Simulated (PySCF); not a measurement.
**Bonding in `FC(F)/C=C/[C@@H]1CO1`**

Species: C5H6F2O.
Atom-mapped SMILES: `[F:1][CH:2]([F:3])/[CH:4]=[CH:5]/[C@@H:6]1[CH2:7][O:8]1` (hydrogens: H9 on C2; H10 on C4; H11 on C5; H12 on C6; H13, H14 on C7)

Structure used (PBE0-D3(BJ)/def2-SVP), in Å, numbered top down from 1:
```
atom  x, y, z in Å
F1     2.561    0.277   -1.376
C2     2.338   -0.308   -0.178
F3     2.951    0.441    0.772
C4     0.881   -0.410    0.118
C5    -0.072   -0.069   -0.749
C6    -1.514   -0.163   -0.435
C7    -2.146    0.737    0.544
O8    -1.864   -0.607    0.854
H9     2.834   -1.297   -0.189
H10    0.613   -0.795    1.107
H11    0.198    0.300   -1.744
H12   -2.150   -0.551   -1.244
H13   -3.209    0.992    0.442
H14   -1.520    1.483    1.050
```

Bond orders from the PBE0/pcSseg-1 density (PySCF). Geometry: PBE0-D3(BJ)/def2-SVP, one conformer, isolated molecule.

(1) How far do the computed orders between heavy atoms stray from the drawn ones?

(2) Set the Mayer orders of the bonds between heavy atoms beside their lengths.

Results:

(1) The largest departure is 0.152, at C4–C5 (drawn double, 1.848).

(2) 
| bond | drawn as | length (Å) | Mayer order |
| --- | --- | --- | --- |
| F1–C2 | single | 1.352 | 0.966 |
| C2–F3 | single | 1.357 | 0.952 |
| C2–C4 | single | 1.491 | 1.017 |
| C4–C5 | double | 1.333 | 1.848 |
| C5–C6 | single | 1.479 | 1.052 |
| C6–C7 | single | 1.472 | 0.996 |
| C7–O8 | single | 1.407 | 0.931 |
| O8–C6 | single | 1.407 | 0.927 |

By pair of heavy elements: C–F: all 2 within 0.02 of one another (0.952 to 0.966). C–C: lowest C6–C7 (0.996, 1.472 Å), highest C4–C5 (1.848, 1.333 Å); in 2 of the 6 pairs the longer bond (by over 0.003 Å) has the higher order (by 0.02 or more). C–O: all 2 within 0.02 of one another (0.927 to 0.931).

Task: And the bonds to hydrogen?

Result: C–H: 0.93 to 0.95 (6 bonds).

Task: Sum the orders of all bonds at each heavy atom with more than one neighbour and set the sums beside the valence in the SMILES.

Result: C2 3.882 (drawn 4), C4 3.799 (drawn 4), C5 3.847 (drawn 4), C6 3.916 (drawn 4), C7 3.810 (drawn 4), O8 1.858 (drawn 2). Orders between atoms that aren't bonded are not in these sums.

For a closed shell the Mayer order of atoms A and B is Σ (PS)μν (PS)νμ over the basis functions μ on A and ν on B, with P the density and S the overlap matrix.

Timing: the PBE0/pcSseg-1 NMR shielding run behind this (14 atoms in its input) needed 16 s of wall time on one thread (processor not recorded).
